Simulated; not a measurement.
`C=C=C[CH2][GeH3]` → `C=[CH][GeH]1[CH2][CH2]1`  (isomerisation)

Computed with an electronic-structure code on PBE0-D4/def2-TZVP structures; ΔE is electronic, products minus reactants. CCSD(T)/CBS is the MP2 limit (def2-TZVPP, def2-QZVPP) plus CCSD(T) − MP2 in def2-TZVPP, frozen cores. DFT in def2-TZVPP. B3LYP here is the variant with VWN-RPA as its local correlation; programs differ in this. For Ge outer-core shells are correlated without core-valence functions, which leaves a few kJ/mol of doubt a bond. Scalar relativity is left out up to krypton. One conformer a species, not always the lowest.

`C=C=C[CH2][GeH3]`:

```xyz
13

C    -0.722   -0.965    2.534
C     0.018   -0.592    1.533
C     0.756   -0.222    0.525
C     0.423   -0.456   -0.913
Ge   -0.134    1.213   -1.801
H    -1.507   -0.325    2.926
H    -0.579   -1.928    3.015
H     1.673    0.326    0.740
H    -0.386   -1.181   -1.013
H     1.292   -0.844   -1.452
H    -0.352    0.972   -3.306
H     0.959    2.282   -1.619
H    -1.440    1.719   -1.169
```

`C=[CH][GeH]1[CH2][CH2]1`:

```xyz
13

C     1.567   -1.276   -1.010
C     1.238   -0.003   -1.199
Ge    0.143    1.007    0.019
C    -0.761    0.066    1.455
C    -1.697    0.443    0.308
H     1.266   -1.825   -0.123
H     2.156   -1.826   -1.739
H     1.579    0.502   -2.100
H     0.470    2.485    0.205
H    -0.901    0.589    2.394
H    -0.552   -0.991    1.589
H    -2.448    1.199    0.511
H    -2.062   -0.370   -0.310
```

Task: Is it downhill or uphill in electronic energy at CCSD(T)/CBS, and by how much? (Estimate.)

Result: the program gave: Downhill: ΔE = -3.0 kcal/mol.

Task: What do these levels give: PBE0-D4, B3LYP-D4, B2PLYP, PBE, PBE0, B3LYP, HF/def2-TZVPP, SCS-MP2/def2-TZVPP, SCS-MP2/def2-QZVPP, HF/CBS(def2), MP2/CBS(def2), CCSD/CBS(def2)? (Best estimate.)

Result: the program gave: PBE0-D4 -1.2, B3LYP-D4 3.1, B2PLYP 0.8, PBE 0.1, PBE0 -1.0, B3LYP 3.6, HF/def2-TZVPP 6.4, SCS-MP2/def2-TZVPP -2.3, SCS-MP2/def2-QZVPP -2.7, HF/CBS(def2) 6.5, MP2/CBS(def2) -5.8, CCSD/CBS(def2) -2.2 kcal/mol.

Largest T1 diagnostic among the species: 0.012.

In def2-TZVPP, CCSD(T) changes the Hartree–Fock value by −8.3 kcal/mol (the triples alone add −0.8 kcal/mol) and MP2 changes it by −11.1 kcal/mol. From PBE to PBE0 (25 % exact exchange), in def2-TZVPP and without D4, ΔE moves by −1.1 kcal/mol.

Wall-clock times of runs on species here (13 atoms): PBE0-D4/def2-TZVPP single point (2 runs), 2 to 2.3 s each; B3LYP-D4/def2-TZVPP single point (2 runs), 2.5 to 2.9 s each; MP2/def2-QZVPP single point (2 runs), 4.5 to 6 s each; CCSD(T)/def2-TZVPP single point (2 runs), 5.5 to 6 s each; PBE0-D4/def2-TZVP relaxation (2 runs), 25 to 50 s each. They ran on one NVIDIA H100 GPU, with 2 threads of AMD EPYC 7R13. The hosts and some GPUs were shared, so the times are rough. The program was a development build.
